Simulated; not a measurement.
Reactions of C$_{6}$H$_{11}$BO$_{3}$ (`CC1=CC(C)=[O+][B-](C)(O)O1`).

Gas-phase electronic energies from the program, PBE0-D4/def2-TZVP geometries. CCSD(T)/CBS adds triple-zeta CCSD(T) − MP2 to the extrapolated MP2 energy (def2 sets, frozen cores). This one scheme is used for every species, atoms too. For atomizations the MP2-based limit and the directly extrapolated one differ by several kJ/mol either way, and by 10 to 25 for some Ge, Se and Sn compounds, so smaller differences from it don't rank the levels. DFT in def2-TZVPP. Open shells (•) are unrestricted, without spin–orbit coupling. Spin–orbit coupling would lower the free atoms: a little for B, C, O. For Ga outer-core shells are correlated without core-valence functions, so the limit isn't a true one: a few kJ/mol of doubt a bond, and 10 to 20 or more in all where bonds break to atoms. Scalar relativity is left out up to krypton. One conformer a species, not always the lowest.

```tsv
reaction	r2SCAN-D4 (eV)	CCSD/CBS(def2) (eV)	MP2/CBS(def2) (eV)	ωB97X-V (eV)	CCSD(T)/CBS(def2) (eV)
`CC1=CC(C)=[O+][B-](C)(O)O1` + `[OH][Ga]([F])[F]` → `CC1=CC(C)=[O+][Ga-]([F])([F])[O]1` + `CB(O)O`	-1.40	-1.46	-1.32	-1.38	-1.40
`CC1=CC(C)=[O+][B-](C)(O)O1` + CH₃SH → `CS/C(C)=C/C(C)=O` + `CB(O)O`	0.22	0.10	0.00	0.27	0.10
`CC1=CC(C)=[O+][B-](C)(O)O1` + H–F → `CC1=CC(C)=[O+][B-](O)(F)O1` + CH₄	-1.70	-1.60	-1.49	-1.64	-1.55
`CC1=CC(C)=[O+][B-](C)(O)O1` + `OB(F)[SiH2][SiH3]` → `CB(O)[SiH2][SiH3]` + `CC1=CC(C)=[O+][B-](O)(F)O1`	-0.11	-0.08	-0.02	-0.06	-0.06
`CC1=CC(C)=[O+][B-](C)(O)O1` + H₂O → `CC1=CC(C)=[O+][B-](O)(O)O1` + CH₄	-1.25	-1.16	-1.11	-1.20	-1.14
`CC1=CC(C)=[O+][B-](C)(O)O1` + HCl → `CC1=CC(C)=[O+][B-](C)(Cl)O1` + H₂O	-0.07	-0.11	-0.19	-0.07	-0.12
`CC1=CC(C)=[O+][B-](C)(O)O1` → B• + 6 C• + 11 H• + 3 O•	96.14	93.60	97.46	95.50	95.20
```

Largest T1 diagnostic: 0.016, for `CC1=CC(C)=[O+][B-](O)(O)O1`.

Wall times of runs on species here (2 to 21 atoms): PBE0-D4/def2-TZVP vibrational analysis (7 runs), 0.8 s to 3.3 min each on 2 to 4 threads; PBE0-D4/def2-TZVP relaxation (15 runs), 0.65 to 93 s each on 2 to 5 threads, plus one NVIDIA H100 GPU for 6 of the runs. They ran on various AMD EPYC, Arm Neoverse and Intel Xeon processors (where recorded). Some hosts and some GPUs were shared with other jobs. The program was a development build.
